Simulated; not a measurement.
The numbers below are computed, except where a source is named.
Species: the flerovium ion Fl0.2+. Configuration: [Rn] 5f14 6d(up 5, down 4.8) 7s2 7p2 (fractional occupations, a model configuration).

Level of theory: scalar-relativistic Kohn-Sham, PBE, spin-polarised, spherical densities, point nucleus; open shells are filled with parallel spins first (spin-orbit coupling, left out, can overturn this in heavy ions) (a radial shooting solver on a logarithmic mesh with Libxc functionals).

Energy parts (hartree):
| part | energy |
|---|---|
| total | -49435.7652 |
| kinetic | 68228.8940 |
| electron-nucleus | -134362.8759 |
| Hartree | 17407.6414 |
| exchange-correlation | -709.4247 |

Orbitals (lengths in bohr, moments of r in powers of bohr; <r^-3> diverges for s and p1/2; r(max) is where P^2 peaks):
[
 {"orbital": "1s up", "occ.": "1", "eigenvalue (hartree)": "-7493.890", "<r^-3>": "-", "r(max)": "0.004909", "<1/r>": "203.6"},
 {"orbital": "1s down", "occ.": "1", "eigenvalue (hartree)": "-7493.890", "<r^-3>": "-", "r(max)": "0.004909", "<1/r>": "203.6"},
 {"orbital": "2s up", "occ.": "1", "eigenvalue (hartree)": "-1540.872", "<r^-3>": "-", "r(max)": "0.03273", "<1/r>": "47.74"},
 {"orbital": "2s down", "occ.": "1", "eigenvalue (hartree)": "-1540.872", "<r^-3>": "-", "r(max)": "0.03273", "<1/r>": "47.74"},
 {"orbital": "2p up", "occ.": "3", "eigenvalue (hartree)": "-1129.065", "<r^-3>": "127200", "r(max)": "0.03108", "<1/r>": "32.16"},
 {"orbital": "2p down", "occ.": "3", "eigenvalue (hartree)": "-1129.064", "<r^-3>": "127200", "r(max)": "0.03108", "<1/r>": "32.16"},
 {"orbital": "3s up", "occ.": "1", "eigenvalue (hartree)": "-414.5358", "<r^-3>": "-", "r(max)": "0.09544", "<1/r>": "16.76"},
 {"orbital": "3s down", "occ.": "1", "eigenvalue (hartree)": "-414.5354", "<r^-3>": "-", "r(max)": "0.09544", "<1/r>": "16.76"},
 {"orbital": "3p up", "occ.": "3", "eigenvalue (hartree)": "-305.2822", "<r^-3>": "33770", "r(max)": "0.1054", "<1/r>": "12.60"},
 {"orbital": "3p down", "occ.": "3", "eigenvalue (hartree)": "-305.2819", "<r^-3>": "33770", "r(max)": "0.1054", "<1/r>": "12.60"},
 {"orbital": "3d up", "occ.": "5", "eigenvalue (hartree)": "-243.9971", "<r^-3>": "2865", "r(max)": "0.08759", "<1/r>": "11.29"},
 {"orbital": "3d down", "occ.": "5", "eigenvalue (hartree)": "-243.9967", "<r^-3>": "2865", "r(max)": "0.08759", "<1/r>": "11.29"},
 {"orbital": "4s up", "occ.": "1", "eigenvalue (hartree)": "-119.5978", "<r^-3>": "-", "r(max)": "0.2121", "<1/r>": "7.270"},
 {"orbital": "4s down", "occ.": "1", "eigenvalue (hartree)": "-119.5972", "<r^-3>": "-", "r(max)": "0.2121", "<1/r>": "7.270"},
 {"orbital": "4p up", "occ.": "3", "eigenvalue (hartree)": "-84.41233", "<r^-3>": "9884", "r(max)": "0.2407", "<1/r>": "5.740"},
 {"orbital": "4p down", "occ.": "3", "eigenvalue (hartree)": "-84.41176", "<r^-3>": "9884", "r(max)": "0.2407", "<1/r>": "5.740"},
 {"orbital": "4d up", "occ.": "5", "eigenvalue (hartree)": "-61.11690", "<r^-3>": "792.7", "r(max)": "0.2436", "<1/r>": "5.121"},
 {"orbital": "4d down", "occ.": "5", "eigenvalue (hartree)": "-61.11627", "<r^-3>": "792.7", "r(max)": "0.2436", "<1/r>": "5.121"},
 {"orbital": "4f up", "occ.": "7", "eigenvalue (hartree)": "-39.82042", "<r^-3>": "186.0", "r(max)": "0.2049", "<1/r>": "4.754"},
 {"orbital": "4f down", "occ.": "7", "eigenvalue (hartree)": "-39.81981", "<r^-3>": "186.0", "r(max)": "0.2049", "<1/r>": "4.754"},
 {"orbital": "5s up", "occ.": "1", "eigenvalue (hartree)": "-31.72024", "<r^-3>": "-", "r(max)": "0.4220", "<1/r>": "3.437"},
 {"orbital": "5s down", "occ.": "1", "eigenvalue (hartree)": "-31.71898", "<r^-3>": "-", "r(max)": "0.4220", "<1/r>": "3.437"},
 {"orbital": "5p up", "occ.": "3", "eigenvalue (hartree)": "-20.00187", "<r^-3>": "2861", "r(max)": "0.4890", "<1/r>": "2.749"},
 {"orbital": "5p down", "occ.": "3", "eigenvalue (hartree)": "-20.00075", "<r^-3>": "2861", "r(max)": "0.4890", "<1/r>": "2.749"},
 {"orbital": "5d up", "occ.": "5", "eigenvalue (hartree)": "-11.46136", "<r^-3>": "204.0", "r(max)": "0.5371", "<1/r>": "2.351"},
 {"orbital": "5d down", "occ.": "5", "eigenvalue (hartree)": "-11.46009", "<r^-3>": "204.0", "r(max)": "0.5371", "<1/r>": "2.351"},
 {"orbital": "6s up", "occ.": "1", "eigenvalue (hartree)": "-6.13866", "<r^-3>": "-", "r(max)": "0.8296", "<1/r>": "1.578"},
 {"orbital": "6s down", "occ.": "1", "eigenvalue (hartree)": "-6.13501", "<r^-3>": "-", "r(max)": "0.8295", "<1/r>": "1.578"},
 {"orbital": "5f up", "occ.": "7", "eigenvalue (hartree)": "-3.68863", "<r^-3>": "35.80", "r(max)": "0.5883", "<1/r>": "1.924"},
 {"orbital": "5f down", "occ.": "7", "eigenvalue (hartree)": "-3.68670", "<r^-3>": "35.81", "r(max)": "0.5883", "<1/r>": "1.925"},
 {"orbital": "6p up", "occ.": "3", "eigenvalue (hartree)": "-2.92188", "<r^-3>": "599.0", "r(max)": "1.016", "<1/r>": "1.195"},
 {"orbital": "6p down", "occ.": "3", "eigenvalue (hartree)": "-2.91684", "<r^-3>": "599.6", "r(max)": "1.016", "<1/r>": "1.196"},
 {"orbital": "6d up", "occ.": "5", "eigenvalue (hartree)": "-0.70366", "<r^-3>": "26.15", "r(max)": "1.294", "<1/r>": "0.8385"},
 {"orbital": "6d down", "occ.": "4.8", "eigenvalue (hartree)": "-0.69037", "<r^-3>": "26.61", "r(max)": "1.292", "<1/r>": "0.8453"},
 {"orbital": "7s up", "occ.": "1", "eigenvalue (hartree)": "-0.65587", "<r^-3>": "-", "r(max)": "1.870", "<1/r>": "0.5987"},
 {"orbital": "7s down", "occ.": "1", "eigenvalue (hartree)": "-0.62535", "<r^-3>": "-", "r(max)": "1.854", "<1/r>": "0.6071"},
 {"orbital": "7p up", "occ.": "2", "eigenvalue (hartree)": "-0.18260", "<r^-3>": "44.67", "r(max)": "2.792", "<1/r>": "0.3656"},
 {"orbital": "7p down", "occ.": "0", "eigenvalue (hartree)": "-0.13694", "<r^-3>": "45.92", "r(max)": "2.772", "<1/r>": "0.3678"}
]

The highest occupied level is 7p up at -4.969 eV. Summed over all electrons, <r^2> = 89.34 bohr^2, which gives a Langevin (diamagnetic) susceptibility term of -70.8 x 10^-6 cm^3/mol. The density falls to 0.001 e/bohr^3 at r = 4.75 bohr. Spin moment in Bohr magnetons: 2.2.

Timing: the run behind this needed 0.42 s of wall time on one thread (processor not recorded).
